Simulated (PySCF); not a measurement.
**Spectroscopy problems**

- geometry: GFN2-xTB
- shielding tensors at PBE0/pcSseg-1 (GIAO)
- run in PySCF 2.14
- gas phase, one computed conformer, rapidly exchanging positions averaged, no relativistic terms

Scale: TMS for ¹H (σref 31.72), ¹³C (σref 186.93) (reference shieldings calculated alike). Where no couplings were computed, multiplicities follow the n + 1 count of equivalent neighbours, and m marks all less simple cases (inequivalent or close neighbours, rings, F or P nearby). Shifts are as computed. Against solution values, carbons near 30 ppm lie about +3 ppm off and those near 130 ppm about +5 ppm. Of 1211 compounds with measured shifts, 218 miss one by over three times the rms of a fit or turn the order of signals round; such compounds aren't used in these exercises.

**Question.** C7H9N3. ¹H NMR (600 MHz, computed): δ 8.05 (s, 1H), 5.04 (sept, 1H), 3.73 (s, 1H), 1.77 (d, 6H). ¹³C{¹H} NMR (computed): δ 147.5 (CH), 122.8 (C), 102.8 (CH), 77.0 (C), 54.8 (CH), 23.6 (CH3). Give a structure.

**Answer.** SMILES C#Cc1cnnn1C(C)C. Rings plus π bonds: 5 (1 ring in the answer). 6 carbon signals for 7 carbons: some carbons are equivalent by symmetry or fast rotation. Carbon types of the structure: 2 × C, 3 × CH, 2 × CH3, which accounts for all hydrogens. δC 147.5: aromatic CH next to a ring nitrogen; the adjacent pyridine-type nitrogen withdraws density from it. δC 122.8: substituted aromatic carbon next to a ring nitrogen. δC 102.8: terminal alkyne carbon; the triple bond shields along its axis, which puts it between sp3 and sp2 carbons. δC 77.0: alkyne carbon; the triple bond shields along its axis, which puts it between sp3 and sp2 carbons.

The data come from this structure; uniqueness wasn't tested.

**Question.** C6H5N3. ¹H NMR (400 MHz, computed): δ 9.73 (s, 1H), 9.54 (s, 1H), 2.68 (s, 3H). ¹³C{¹H} NMR (computed): δ 157.1 (CH), 155.5 (CH), 144.6 (C), 120.9 (C), 115.8 (C), 19.3 (CH3). What is it?

**Answer.** SMILES C1=NN=CC(C#N)=C1C. Rings plus π bonds: 6 (1 ring in the answer). 6 carbon signals for 6 carbons: no two carbons are equivalent. Carbon types of the structure: 3 × C, 2 × CH, 1 × CH3, which accounts for all hydrogens. δC 157.1, 155.5: aromatic CH next to a ring nitrogen; the adjacent pyridine-type nitrogen withdraws density from it. δC 144.6, 115.8: substituted aromatic carbon. δC 120.9: nitrile carbon; C≡N carbons fall here, among the sp2 signals but without a proton. δH 9.73, 9.54: hydrogen on an aromatic CH next to a ring nitrogen; ring current plus the neighbouring ring nitrogen.

This is the structure that produced the data.

Of two timed runs behind this (PBE0/pcSseg-1 NMR shielding; inputs of 14 to 19 atoms), the shorter took 39 s of wall time and the longer 41 s, on one thread of Arm Neoverse V1 (where recorded). Some hosts were shared, so the times are rough.
